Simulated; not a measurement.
Species: At4+. Configuration: [Xe] 4f14 5d10 6p1 7s2 (not the ground configuration). Method: Dirac Kohn-Sham, PBE, spin-unpolarised, spherical densities, finite nucleus; open shells fill j = l - 1/2 first; Fermi nuclear charge, rms radius 5.5391 fm; computed with a radial shooting solver on a logarithmic mesh with Libxc functionals.

Normalised radial functions P(r) = r R(r) (large component), r in bohr:

| r | 5s1/2 | 7s1/2 |
|---|---|---|
| 0.003279 | 0.2169 | 0.0510 |
| 0.004479 | 0.2408 | 0.0566 |
| 0.00607 | 0.2503 | 0.0588 |
| 0.008293 | 0.2339 | 0.0549 |
| 0.01133 | 0.1758 | 0.0413 |
| 0.01548 | 0.0639 | 0.0149 |
| 0.02115 | -0.0992 | -0.0234 |
| 0.02889 | -0.2765 | -0.0651 |
| 0.03947 | -0.3806 | -0.0894 |
| 0.05349 | -0.2991 | -0.0698 |
| 0.07307 | 0.0245 | 0.0068 |
| 0.09983 | 0.4285 | 0.1014 |
| 0.1364 | 0.5078 | 0.1172 |
| 0.1863 | -0.0084 | -0.0082 |
| 0.2545 | -0.6845 | -0.1626 |
| 0.3477 | -0.5983 | -0.1182 |
| 0.4713 | 0.3727 | 0.1270 |
| 0.6438 | 1.2664 | 0.2593 |
| 0.8796 | 1.2204 | 0.0181 |
| 1.202 | 0.6053 | -0.3442 |
| 1.642 | 0.1580 | -0.3176 |
| 2.243 | 0.0194 | 0.1884 |
| 3.064 | 0.0009 | 0.6446 |
| 4.152 | 0.0000 | 0.5568 |
| 5.673 | 0.0000 | 0.2004 |
| 7.75 | 0.0000 | 0.0277 |
| 10.59 | 0.0000 | 0.0012 |

5s1/2: eigenvalue -239.03 eV, 4 radial nodes at r = 0.0177, 0.0717, 0.186, 0.426 bohr, <r> = 0.789 bohr, 90 % of the charge inside 1.12 bohr. 7s1/2: eigenvalue -28.665 eV, 6 radial nodes at r = 0.0176, 0.0715, 0.184, 0.408, 0.892, 2.03 bohr, <r> = 3.46 bohr, 90 % of the charge inside 4.78 bohr.

The calculation behind this needed 0.24 s (wall time) on one thread (processor not recorded).
